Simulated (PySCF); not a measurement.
Intended: O₃ (SMILES O=[O+][O-]), singlet, geometry from GFN2-xTB, PySCF with MP2/6-31G**.

PySCF was given this input:
```python
from pyscf import gto, scf, mp

mol = gto.Mole()
mol.atom = '''
O    -0.02926217    0.47971219    0.14039826
O     0.00362457   -0.00592030    0.40975419
O     0.06583251   -1.06734272   -0.22093965
'''
mol.basis = '6-31g**'
mol.charge = 0
mol.spin = 0
mol.verbose = 4
mol.build()

mf = scf.RHF(mol)
mf.kernel()

pt = mp.MP2(mf)
pt.kernel()
print('E(MP2) = %.10f' % pt.e_tot)
mf.analyze()
```

The log (banner, timings and long lists left out):

```
PySCF version 2.14.0

[INPUT] verbose = 4
[INPUT] num. atoms = 3
[INPUT] num. electrons = 24
[INPUT] charge = 0
[INPUT] spin (= nelec alpha-beta = 2S) = 0
[INPUT] symmetry False subgroup None
[INPUT] Mole.unit = angstrom
[INPUT] Symbol           X                Y                Z      unit          X                Y                Z       unit  Magmom
[INPUT]  1 O     -0.029262170000   0.479712190000   0.140398260000 AA   -0.055297487110   0.906524657715   0.265314259765 Bohr   0.0
[INPUT]  2 O      0.003624570000  -0.005920300000   0.409754190000 AA    0.006849444619  -0.011187745575   0.774323197493 Bohr   0.0
[INPUT]  3 O      0.065832510000  -1.067342720000  -0.220939650000 AA    0.124405413993  -2.016985421848  -0.417515428557 Bohr   0.0

nuclear repulsion = 109.554647111691
number of shells = 18
number of NR pGTOs = 81
number of NR cGTOs = 42
basis = 6-31g**
ecp = {}

******** <class 'pyscf.scf.hf.RHF'> ********
method = RHF
initial guess = minao
damping factor = 0
level_shift factor = 0
DIIS = <class 'pyscf.scf.diis.CDIIS'>
diis_start_cycle = 1
diis_space = 8
diis_damp = 0
SCF conv_tol = 1e-09
SCF conv_tol_grad = None
SCF max_cycles = 50
direct_scf = True
direct_scf_tol = 1e-13
Set gradient conv threshold to 3.16228e-05
Initial guess from minao.
init E= -227.53256019401
  HOMO = -0.201635309266768  LUMO = 0.215050159918015  gap/eV = 11.33859
cycle= 1 E= -219.482183776559  delta_E= 8.05  |g|= 1.01  |ddm|= 6.64
  HOMO = -0.140060818901855  LUMO = 0.293223000825883  gap/eV = 11.79025
cycle= 2 E= -219.573373101769  delta_E= -0.0912  |g|= 0.804  |ddm|= 5.76
  HOMO = -0.254483176637901  LUMO = 0.356115365339086  gap/eV = 16.61523
cycle= 3 E= -219.685258699201  delta_E= -0.112  |g|= 0.0592  |ddm|= 1.01
  HOMO = -0.257187909317107  LUMO = 0.36279287608971  gap/eV = 16.87054
cycle= 4 E= -219.686906367423  delta_E= -0.00165  |g|= 0.0261  |ddm|= 0.741
  HOMO = -0.259569907001174  LUMO = 0.362691230136422  gap/eV = 16.93259
cycle= 5 E= -219.687216622546  delta_E= -0.00031  |g|= 0.0116  |ddm|=  0.2
  HOMO = -0.258691926225328  LUMO = 0.364314612136196  gap/eV = 16.95287
cycle= 6 E= -219.687340605217  delta_E= -0.000124  |g|= 0.00299  |ddm|= 0.16
  HOMO = -0.258720120934454  LUMO = 0.364799590900796  gap/eV = 16.96684
cycle= 7 E= -219.687348652714  delta_E= -8.05e-06  |g|= 0.000511  |ddm|= 0.0304
  HOMO = -0.25863762599368  LUMO = 0.364831951755987  gap/eV = 16.96547
cycle= 8 E= -219.687348842494  delta_E= -1.9e-07  |g|= 0.000111  |ddm|= 0.00496
  HOMO = -0.258617144124088  LUMO = 0.364834093525644  gap/eV = 16.96497
cycle= 9 E= -219.687348849146  delta_E= -6.65e-09  |g|= 2.52e-05  |ddm|= 0.00129
  HOMO = -0.258620852182386  LUMO = 0.364830276583183  gap/eV = 16.96497
cycle= 10 E= -219.687348849518  delta_E= -3.72e-10  |g|= 6e-06  |ddm|= 0.000256
  HOMO = -0.258620111131291  LUMO = 0.364831375274985  gap/eV = 16.96498
Extra cycle  E= -219.687348849538  delta_E= -2e-11  |g|= 2.73e-06  |ddm|= 4.71e-05
converged SCF energy = -219.687348849538

******** <class 'pyscf.mp.mp2.RMP2'> ********
nocc = 12, nmo = 42
E(RMP2) = -220.101848199037  E_corr = -0.414499349498971
E(SCS-RMP2) = -220.082914268455  E_corr = -0.395565418917338
E_corr(same-spin) = -0.117500539017031
E_corr(oppo-spin) = -0.29699881048194
E(MP2) = -220.1018481990
**** SCF Summaries ****
Total Energy =                        -219.687348849537955
Nuclear Repulsion Energy =             109.554647111690770
One-electron Energy =                 -511.603592507612575
Two-electron Energy =                  182.361596546383851
Two-electron Coulomb Energy =          208.373967090847998
DFT Exchange-Correlation Energy =      -26.012370544464147
HOMO-LUMO gap [eV] =                    16.964979061343968
**** MO energy ****
MO #1   energy= -21.4418147812057  occ= 2
MO #2   energy= -21.1851233247081  occ= 2
MO #3   energy= -20.3597033692999  occ= 2
MO #4   energy= -2.67327651314676  occ= 2
MO #5   energy= -1.7567375052975   occ= 2
MO #6   energy= -1.67297580309738  occ= 2
MO #7   energy= -1.37476281223522  occ= 2
MO #8   energy= -1.1261547178973   occ= 2
MO #9   energy= -0.847751984741469 occ= 2
MO #10  energy= -0.378196966946598 occ= 2
MO #11  energy= -0.365076117062781 occ= 2
MO #12  energy= -0.258620111131291 occ= 2
MO #13  energy= 0.364831375274985  occ= 0
MO #14  energy= 0.480281225688609  occ= 0
MO #15  energy= 0.640542156881395  occ= 0
MO #16  energy= 0.655746292095483  occ= 0
MO #17  energy= 0.67558874532153   occ= 0
MO #18  energy= 0.89153842405607   occ= 0
MO #19  energy= 1.10876554918629   occ= 0
MO #20  energy= 1.15406384150668   occ= 0
 ** Mulliken pop on meta-lowdin orthogonal AOs  **
 ** Mulliken pop  **
 ** Mulliken atomic charges  **
charge of    0O =      0.44298
charge of    1O =      0.62479
charge of    2O =     -1.06777
Dipole moment(X, Y, Z, Debye): -0.35456,  5.86188,  2.09507
```

Task: Diagnose this run.

Result: Atom 1 was placed far too close to atom 2. The run ends without an error, but with the wrong result: -220.10185 Eh against -224.85597 Eh for the correct input (4.75 Eh). Signs: nuclear repulsion 109.55 Eh in place of 70.58 Eh; MP2 correlation energy -0.4145 Eh in place of -0.6017 Eh. Mend: move it back to a bonding distance.
```diff
 mol.atom = '''
-O    -0.02926217    0.47971219    0.14039826
-O     0.00362457   -0.00592030    0.40975419
-O     0.06583251   -1.06734272   -0.22093965
+    O    -0.069457    1.073263   -0.188815
+    O     0.003625   -0.005920    0.409754
+    O     0.065833   -1.067343   -0.220940
 '''
```
